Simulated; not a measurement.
Bi2+, configuration [Hg] 6p1.

All-electron calculation, scalar-relativistic Kohn-Sham, BP86, spin-polarised, spherical densities, point nucleus; open shells are filled with parallel spins first (spin-orbit coupling, left out, can overturn this in heavy ions). Program: a radial shooting solver on a logarithmic mesh with Libxc functionals.

Energy parts (eV):
total: -585923.51
kinetic: 664888.38
electron-nucleus: -1463430.89
Hartree: 223406.19
exchange-correlation: -10787.19

Orbitals (lengths in bohr, moments of r in powers of bohr; <r^-3> diverges for s and p1/2; r(90%) holds 90 % of the orbital's charge):
| orbital | occ. | eigenvalue (eV) | <r^2> | <r^-3> | r(90%) | <1/r> |
|---|---|---|---|---|---|---|
| 1s up | 1 | -90717.03 | 0.0003458 | - | 0.0290 | 103.4 |
| 1s down | 1 | -90717.01 | 0.0003458 | - | 0.0290 | 103.4 |
| 2s up | 1 | -16313.38 | 0.005240 | - | 0.103 | 24.28 |
| 2s down | 1 | -16313.38 | 0.005240 | - | 0.103 | 24.28 |
| 2p up | 3 | -13953.98 | 0.004485 | 31060 | 0.0988 | 21.22 |
| 2p down | 3 | -13953.96 | 0.004485 | 31060 | 0.0988 | 21.22 |
| 3s up | 1 | -3951.412 | 0.03367 | - | 0.252 | 8.996 |
| 3s down | 1 | -3951.403 | 0.03367 | - | 0.252 | 8.996 |
| 3p up | 3 | -3277.514 | 0.03501 | 7238 | 0.260 | 8.110 |
| 3p down | 3 | -3277.504 | 0.03501 | 7238 | 0.260 | 8.110 |
| 3d up | 5 | -2601.491 | 0.02901 | 871.4 | 0.244 | 7.603 |
| 3d down | 5 | -2601.482 | 0.02901 | 871.4 | 0.244 | 7.603 |
| 4s up | 1 | -920.6214 | 0.1603 | - | 0.540 | 3.880 |
| 4s down | 1 | -920.6055 | 0.1603 | - | 0.540 | 3.880 |
| 4p up | 3 | -699.8816 | 0.1841 | 1792 | 0.583 | 3.480 |
| 4p down | 3 | -699.8645 | 0.1841 | 1792 | 0.583 | 3.480 |
| 4d up | 5 | -447.8320 | 0.2059 | 191.4 | 0.628 | 3.131 |
| 4d down | 5 | -447.8127 | 0.2059 | 191.4 | 0.628 | 3.131 |
| 5s up | 1 | -175.5358 | 0.7724 | - | 1.18 | 1.646 |
| 5s down | 1 | -175.4905 | 0.7724 | - | 1.18 | 1.646 |
| 4f up | 7 | -170.3723 | 0.2321 | 39.36 | 0.698 | 2.745 |
| 4f down | 7 | -170.3502 | 0.2321 | 39.36 | 0.698 | 2.745 |
| 5p up | 3 | -113.5476 | 1.012 | 343.5 | 1.36 | 1.410 |
| 5p down | 3 | -113.5002 | 1.011 | 343.6 | 1.36 | 1.410 |
| 5d up | 5 | -44.6858 | 1.744 | 24.37 | 1.85 | 1.067 |
| 5d down | 5 | -44.5339 | 1.727 | 24.53 | 1.83 | 1.070 |
| 6s up | 1 | -31.2368 | 4.807 | - | 2.98 | 0.6172 |
| 6s down | 1 | -30.5051 | 4.754 | - | 2.96 | 0.6225 |
| 6p up | 1 | -19.7637 | 7.592 | 37.66 | 3.76 | 0.4829 |
| 6p down | 0 | -18.8752 | 7.656 | 38.09 | 3.79 | 0.4835 |
| 7s up | 0 | -9.9679 | 24.93 | - | 6.72 | 0.2711 |

The highest occupied level is 6p up at -19.764 eV. Spin moment in Bohr magnetons: 1. For comparison, the ionisation energy in NIST's Atomic Spectra Database is 25.571 eV (measured). In exact Kohn-Sham theory the highest level is minus the ionisation energy, but local and semilocal functionals leave it too shallow, through self-interaction and a potential that decays too fast; potentials with the right tail come closer.

The run behind this took 0.34 s of wall time on one thread (processor not recorded).
